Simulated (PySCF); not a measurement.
Method used: delta-SCF UKS SCAN, pcX-2 on the ionised atom, pcseg-1 elsewhere, spin-free X2C (PySCF 2.14.0). Geometries: PBE0-D3(BJ)/def2-SVP; isolated species, one conformer each. Values against the vacuum level.

Task: Rank by computed C 1s binding energy, lowest first.
A. C5 in `[Br:1][c:2]1[cH:3][cH:4][cH:5][cH:6][cH:7]1`
B. C4 in `[CH2:1]=[CH:2][S:3][CH2:4][CH3:5]`
C. Carbon in `F[C@@H](Cl)Br`
D. C7 in `[cH:1]1[cH:2][cH:3][c:4]2[c:5]([cH:6]1)[CH2:7][O:8][CH2:9]2`

Result: A (290.41 eV), B (291.37 eV), D (292.09 eV), C (296.20 eV).

From the lowest up, the atoms are bonded to: 2 C (aromatic in the SMILES) and H (290.41); S, C and 2 H (291.37); O, C and 2 H (292.09); F, Cl, Br and H (296.20).

Task: Rank by computed S 1s binding energy, lowest first.
A. Sulfur in `CCc1cccs1`
B. S6 in `[F:1][C@H:2]1[CH2:3][S:4][BH:5][S:6]1`
C. Sulfur in `C=CSCC`

Result: C (2476.95 eV), B (2477.33 eV), A (2477.59 eV).

From the lowest up, the atoms are bonded to: 2 C (2476.95); C and B (2477.33); 2 C (aromatic in the SMILES) (2477.59).

Task: Rank by computed F 1s binding energy, lowest first.
A. Fluorine in `F[C@H]1CSBS1`
B. Fluorine in `F[SiH](F)F`
C. Fluorine in `F[C@@H](Cl)Br`
D. Fluorine in `FB(F)Cl`

Result: A (692.77 eV), B (693.79 eV), C (694.05 eV), D (694.50 eV).

From the lowest up, the atoms are bonded to: C (692.77); Si (693.79); C (694.05); B (694.50).

Run times: 8 timed runs behind this (inputs of 4 to 17 atoms) needed 5.6 s to 1.9 min of wall time each (median 50 s), on one thread of Arm Neoverse V2 or Intel Xeon Platinum 8259CL (where recorded). Some hosts were shared with other jobs, which can slow a run.
